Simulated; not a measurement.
Isoelectronic series with 17 electrons, all held in the configuration [Ne] 3s2 3p5, which need not be the ground one along the series. All-electron calculation, Dirac Kohn-Sham, PBE, spin-unpolarised, spherical densities, finite nucleus; open shells are shared between the two j in proportion to 2j + 1; Fermi nuclear charge, rms radius of each element as measured or else 0.836 A^(1/3) + 0.57 fm. Program: a radial shooting solver on a logarithmic mesh with Libxc functionals. Total energies (hartree) and mean radii <r> (bohr):

| ion | E (hartree) | 3p3/2 | 3p1/2 | 3s1/2 |
|---|---|---|---|---|
| Yb53+ | -11248.9100 | 0.1999 | 0.1888 | 0.2004 |
| Ta56+ | -12357.7467 | 0.1901 | 0.1786 | 0.1898 |
| Os59+ | -13530.9675 | 0.1812 | 0.1691 | 0.1800 |
| Au62+ | -14771.4003 | 0.1730 | 0.1604 | 0.1710 |
| Pb65+ | -16082.0744 | 0.1655 | 0.1523 | 0.1627 |
| At68+ | -17466.6014 | 0.1585 | 0.1448 | 0.1549 |
| Ra71+ | -18928.5062 | 0.1521 | 0.1378 | 0.1476 |
| Pa74+ | -20473.3071 | 0.1461 | 0.1312 | 0.1407 |

Run times: 8 timed runs behind this took 0.07 s of wall time each, on one thread (processor not recorded).
